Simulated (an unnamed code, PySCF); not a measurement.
System: CH9N3Si, net charge 0, singlet state. 
Coordinates optimised at B3LYP-D3(BJ)/def2-TZVP (unnamed code):
```
Si
N 1 1.7176
H 2 1.0066 1 120.67
H 2 1.0066 3 112.24 1 152.03
N 1 1.7259 2 103.38 3 -168.78
H 5 1.0076 1 120.49 2 -160.88
H 5 1.0082 6 111.05 1 148.96
N 1 1.7259 2 103.38 3 -41.54
H 8 1.0076 1 120.49 2 160.88
H 8 1.0082 9 111.05 1 -148.96
C 1 1.8724 2 119.13 3 74.84
H 11 1.0915 1 110.83 2 -60.03
H 11 1.0915 12 108.13 1 -121.66
H 11 1.0940 12 107.59 13 -115.93
```
Charge 0, spin multiplicity 1.

Total electronic energies in hartree. Valence correlation only, unless marked. No spin-orbit coupling. Non-relativistic. Basis-set limits of correlation are two-point, X^-3; Hartree-Fock from the larger set. [CCSD(T)-MP2]/basis is that difference in the basis named.

```
level                                                                 program  energy (Eh)
-------------------------------------------------------------  --------------  -----------
B3LYP-D4/def2-TZVPD                                           unnamed + dftd4   -497.53743
PBE0/def2-TZVPD                                                       unnamed   -497.12626
TPSSh/def2-TZVPD                                                        PySCF   -497.51084
r2SCAN0/def2-TZVPD                                                    unnamed   -497.32128
MP2/6-31G*                                                            unnamed   -496.17428
CCSD(T)/STO-3G                                                        unnamed   -489.81558
CCSD(T)/aug-cc-pV(D+d)Z                                               unnamed   -496.43167
CCSD(T)/cc-pV(D+d)Z                                                   unnamed   -496.35047
RI-MP2/CBS(cc-pV(T+d)Z,cc-pV(Q+d)Z)+[CCSD(T)-MP2]/cc-pV(T+d)Z         unnamed    -496.7784
```

Totals of different functionals don't rank their quality; only differences between species are comparable.
